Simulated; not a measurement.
Ta51+, configuration [Ne] 3s1 3p6 3d4 4s1 (not the ground configuration).

Calculated with a radial shooting solver on a logarithmic mesh with Libxc functionals: Dirac Kohn-Sham, LDA (Slater exchange, Perdew-Wang correlation), spin-unpolarised, spherical densities, finite nucleus; open shells fill j = l - 1/2 first; Fermi nuclear charge, rms radius 5.3507 fm.

Energy parts (hartree):
| part | energy |
|---|---|
| total | -13185.6517 |
| kinetic | 15032.8667 |
| electron-nucleus | -29911.4554 |
| Hartree | 1878.4386 |
| exchange-correlation | -185.5015 |

Orbitals (lengths in bohr, moments of r in powers of bohr; r(max) is where P^2 peaks):
| orbital | occ. | eigenvalue (hartree) | <r^4> | r(max) |
|---|---|---|---|---|
| 1s1/2 | 2 | -2592.202 | 6.217e-07 | 0.01169 |
| 2s1/2 | 2 | -543.4441 | 0.00009063 | 0.06691 |
| 2p1/2 | 2 | -525.8706 | 0.00005447 | 0.04978 |
| 2p3/2 | 4 | -478.6807 | 0.00007781 | 0.05645 |
| 3s1/2 | 1 | -202.9711 | 0.002742 | 0.1831 |
| 3p1/2 | 2 | -195.9143 | 0.002339 | 0.1707 |
| 3p3/2 | 4 | -184.3251 | 0.002966 | 0.1831 |
| 3d3/2 | 4 | -173.6151 | 0.001825 | 0.1414 |
| 3d5/2 | 0 | -170.9545 | 0.001962 | 0.1448 |
| 4s1/2 | 1 | -103.9963 | 0.03355 | 0.3735 |
| 4p1/2 | 0 | -100.9374 | 0.03201 | 0.3657 |
| 4p3/2 | 0 | -96.66495 | 0.03802 | 0.3841 |
| 4d3/2 | 0 | -92.18162 | 0.03231 | 0.3592 |
| 4d5/2 | 0 | -91.18355 | 0.03388 | 0.3642 |
| 4f5/2 | 0 | -86.79470 | 0.02083 | 0.2861 |
| 4f7/2 | 0 | -86.43943 | 0.02130 | 0.2881 |
| 5s1/2 | 0 | -63.08777 | 0.2300 | 0.6382 |

The highest occupied level is 4s1/2 at -2829.9 eV. The configuration is held as typed, so some empty levels lie below it. Summed over all electrons, <r^2> = 0.6360 bohr^2, which gives a Langevin (diamagnetic) susceptibility term of -0.504 x 10^-6 cm^3/mol. The density falls to 0.001 e/bohr^3 at r = 0.84 bohr. The electron density at the nucleus is 1.291e+06 e/bohr^3.

The run behind this took 0.09 s of wall time on one thread (processor not recorded).
